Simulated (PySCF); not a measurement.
Cost of one run: geometry optimisation, `O=c1ccc(=O)c1=O`.

Method: CAM-B3LYP/def2-SV(P) geometry optimisation, gas phase (PySCF 2.14.0). Work: geometry optimisation from a GFN2-xTB start, density fitting. The input is one job of a driver script: a line of settings, then coordinates in Å.

Input:
```
{"job": {"xc": "CAM-B3LYP", "basis": "def2-SV(P)", "grid": 1, "kind": "geom"}, "charge": 0, "multiplicity": 1}
O      2.454824    -0.293963    -0.095771
C      1.264229    -0.151246    -0.050173
C      0.225535    -1.200259     0.044232
C     -1.010151    -0.681847     0.072752
C     -0.993682     0.795602     0.002180
O     -1.930752     1.545211     0.005757
C      0.495387     1.184264    -0.078043
O      0.955549     2.285322    -0.145899
H      0.482840    -2.246544     0.083345
H     -1.934896    -1.231886     0.139092
```

Hardware: one thread of an Intel Xeon 6975P-C, no GPU, shared host with 192 logical CPUs at a one-minute load of 49. PySCF's memory limit was set to 1040 MB.

Question: How large is the basis?

Answer: 116 functions.

Question: What wall time should be expected on this hardware?

Answer: About 33 s. The run took 8 energy-and-gradient evaluations and 68 SCF cycles, 4.1 s an evaluation on average.

Question: Estimate the peak memory.

Answer: About 0.54 GiB. Peak memory is the resident size of the whole Python process, interpreter and libraries included.

Other jobs ran on the host; a repeat could differ by tens of per cent or more.

The run converged: final energy -416.85313 Eh after 7 steps; dipole 4.31 D.
